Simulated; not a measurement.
C2H4BrNO can be A, `N=C(Br)CO`, or B, `N=C(O)CBr`.

Isolated molecules relaxed with PBE0-D4/def2-TZVP; ΔE leaves out vibrations. CCSD(T)/CBS adds triple-zeta CCSD(T) − MP2 to the extrapolated MP2 energy (def2 sets, frozen cores). DFT in def2-TZVPP. B3LYP here is the variant with VWN-RPA as its local correlation; programs differ in this. For Br outer-core shells are correlated without core-valence functions, which leaves a few kJ/mol of doubt a bond. Scalar relativity is left out up to krypton. Each species was taken in one conformer, which may not be the lowest.

Q: Which is lower in electronic energy at CCSD(T)/CBS, and by how much? (An estimate is asked.)

A: The calculation gave: B, by 42.5 kJ/mol.

Q: Give E(B) − E(A) in kJ/mol with B2PLYP, B3LYP, CCSD(T)/def2-TZVPP, ωB97M-V, B3LYP-D4, r2SCAN-D4, CCSD/def2-TZVPP. (An estimate is asked.)

A: The calculation gave: B2PLYP -40.8, B3LYP -38.9, CCSD(T)/def2-TZVPP -42.4, ωB97M-V -45.1, B3LYP-D4 -38.6, r2SCAN-D4 -38.2, CCSD/def2-TZVPP -44.5. None reverses the order clearly.

Largest T1 diagnostic: 0.011.

From PBE to PBE0 (25 % exact exchange), in def2-TZVPP and without D4, E(B) − E(A) moves by −6.1 kJ/mol. In def2-TZVPP, CCSD(T) changes the Hartree–Fock value by +9.5 kJ/mol (the triples alone add +2.1 kJ/mol) and MP2 changes it by +9.3 kJ/mol.

Wall-clock times of runs on species here (9 atoms): PBE0-D4/def2-TZVPP single point (2 runs), 3.2 to 3.3 s each; r2SCAN-D4/def2-TZVPP single point (2 runs), 5.5 to 6 s each; PBE0-D4/def2-TZVP relaxation (2 runs), 28 to 30 s each; CCSD(T)/def2-TZVPP single point (2 runs), 3.5 to 3.6 min each. They ran on 4 threads of Arm Neoverse V1. The hosts were shared with other jobs. The program was a development build.
